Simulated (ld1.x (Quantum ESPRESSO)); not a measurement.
# Scattering properties, PAW potential for Ta (Z = 73)

- Element: tantalum (Ta)
- Generator: ld1.x (Quantum ESPRESSO) 7.5
- Type: PAW
- Functional: PBEsol
- Relativity: fully relativistic
- Frozen core: [Xe] 4f14
- Valence charge: 5
- Reference configuration: 5d3 6s1 6p1
- Partial waves: 6s (bound): rcut 2.60, rcutus 2.95 bohr; 6s channel at 0.05 Ry: rcut 2.60, rcutus 2.95 bohr; 6p (bound): rcut 3.05, rcutus 3.90 bohr; 6p channel at 0.5 Ry: rcut 3.05, rcutus 3.90 bohr; 5d (bound): rcut 2.40, rcutus 2.90 bohr; 5d channel at 2.05 Ry: rcut 2.40, rcutus 2.90 bohr
- Local potential: all-electron potential smoothed inside 3.55 bohr (lloc = -2)
- Core correction: Bessel-smoothed model core inside 2.10 bohr
- Augmentation charge: BESSEL, radius 2.45 bohr

Open shells are filled in proportion to 2j + 1 (rel_dist='average').

The phase is arctan(r·u′/u) with u = r·R(r), unwrapped; energies in Ry, scanned from -2 to 5 Ry. A pole is an energy at which the radial function vanishes at the test radius. The pseudo phase is shifted by a multiple of π to meet the all-electron one at the reference energy, and phase errors are pseudo minus all-electron; the curves can meet again beyond the range given. Levels narrower than the energy grid can be missing from the lists of poles.

```json
{"channel": "s", "radius (bohr)": "4.22", "reference energy (Ry)": "-0.47", "poles, all-electron": "-0.16, 2.80", "poles, pseudo": "-0.16, 2.75, 4.91", "unbroken range about the reference energy with phases within 0.05 rad": "below 3.8", "phase error 1 Ry above the reference energy (rad)": "-0.000"}
{"channel": "p1/2", "radius (bohr)": "4.22", "reference energy (Ry)": "-0.18", "poles, all-electron": "0.41, 3.52", "poles, pseudo": "0.41, 2.94", "unbroken range about the reference energy with phases within 0.05 rad": "below 1.5", "phase error 1 Ry above the reference energy (rad)": "-0.000"}
{"channel": "p3/2", "radius (bohr)": "4.22", "reference energy (Ry)": "-0.14", "poles, all-electron": "0.59, 3.83", "poles, pseudo": "0.59, 3.06", "unbroken range about the reference energy with phases within 0.05 rad": "below 1.7", "phase error 1 Ry above the reference energy (rad)": "-0.000"}
{"channel": "d3/2", "radius (bohr)": "4.22", "reference energy (Ry)": "-0.39", "poles, all-electron": "-0.32, 1.80", "poles, pseudo": "-0.32, 1.80", "unbroken range about the reference energy with phases within 0.05 rad": "below 3.2", "phase error 1 Ry above the reference energy (rad)": "+0.010"}
{"channel": "d5/2", "radius (bohr)": "4.22", "reference energy (Ry)": "-0.34", "poles, all-electron": "-0.26, 1.86", "poles, pseudo": "-0.26, 1.86", "unbroken range about the reference energy with phases within 0.05 rad": "below 3.3", "phase error 1 Ry above the reference energy (rad)": "+0.009"}
```

The ghost test of this file was not conclusive.

Phases in the s channel:

```tsv
E (Ry)	all-electron	pseudo
-2.00	1.376	1.376
-1.52	1.329	1.329
-1.04	1.207	1.207
-0.56	-0.447	-0.447
-0.08	-1.612	-1.612
0.40	-1.795	-1.795
0.88	-2.186	-2.187
1.36	-4.079	-4.084
1.84	-4.534	-4.537
2.32	-4.650	-4.653
2.80	-4.712	-4.718
3.28	-4.762	-4.775
3.76	-4.820	-4.867
4.24	-4.925	-5.859
4.72	-5.382	-7.787
```

The run behind this took 3 s on one thread (processor not recorded).
